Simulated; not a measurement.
Reactions of CH₆Cl₂O₂Si₂, SMILES `CO[SiH](Cl)[SiH](O)Cl`.

Isolated molecules relaxed with PBE0-D4/def2-TZVP; ΔE leaves out vibrations. CCSD(T)/CBS is the MP2 limit (def2-TZVPP, def2-QZVPP) plus CCSD(T) − MP2 in def2-TZVPP, frozen cores. This one scheme is used for every species. DFT in def2-TZVPP. Elements past krypton have def2 core potentials. For Ge, I outer-core shells are correlated without core-valence functions, which leaves a few kJ/mol of doubt a bond. Scalar relativity is left out up to krypton. Each species was taken in one conformer, which may not be the lowest.

```tsv
reaction	r2SCAN-D4 (eV)	ωB97M-V (eV)	HF/CBS(def2) (eV)
`CO[Si@H](Cl)[Si@H](O)Cl` + `S[SiH](Cl)Cl` → `CS[SiH](Cl)Cl` + `O[Si@@H](Cl)[Si@@H](O)Cl`	-0.46	-0.45	-0.32
`CO[Si@H](Cl)[Si@H](O)Cl` + `[OH][GeH3]` → `O[SiH](Cl)[O][GeH3]` + `CO[SiH2]Cl`	-1.48	-1.56	-1.87
`CO[Si@H](Cl)[Si@H](O)Cl` + `O[Si](O)(F)F` → `O[SiH](Cl)O[Si](O)(F)F` + `CO[SiH2]Cl`	-1.48	-1.56	-1.83
`CO[Si@H](Cl)[Si@H](O)Cl` + `C[SiH2]O` → `O[SiH2]C[SiH](O)Cl` + `CO[SiH2]Cl`	-0.40	-0.50	-0.45
`CO[Si@H](Cl)[Si@H](O)Cl` + `[CH3][AlH][I]` → `C[CH2][AlH][I]` + `O[Si@@H](Cl)[Si@@H](O)Cl`	-0.34	-0.35	-0.25
`CO[Si@H](Cl)[Si@H](O)Cl` + `N[SiH](O)Cl` → `O[Si@@H](Cl)N[Si@@H](O)Cl` + `CO[SiH2]Cl`	-0.90	-0.98	-1.12
```

Problem. Give the CCSD(T)/CBS values in the same order. (Best estimate.)

Solution. The program gave: -0.48, -1.55, -1.53, -0.45, -0.38, -0.95 eV.

Largest T1 diagnostic: 0.011, for `[OH][GeH3]`.

Wall times of runs on species here (6 to 13 atoms): PBE0-D4/def2-TZVPP single point (15 runs), 0.4 to 11 s each on 2 to 4 threads, plus one NVIDIA H100 GPU for 4 of the runs; PBE0-D4/def2-TZVP vibrational analysis (9 runs), 11 s to 8.4 min each on 2 to 4 threads, plus one NVIDIA H100 GPU for one of the runs. They ran on various AMD EPYC, Arm Neoverse and Intel Xeon processors (where recorded). Some hosts and some GPUs were shared with other jobs. The program was a development build.
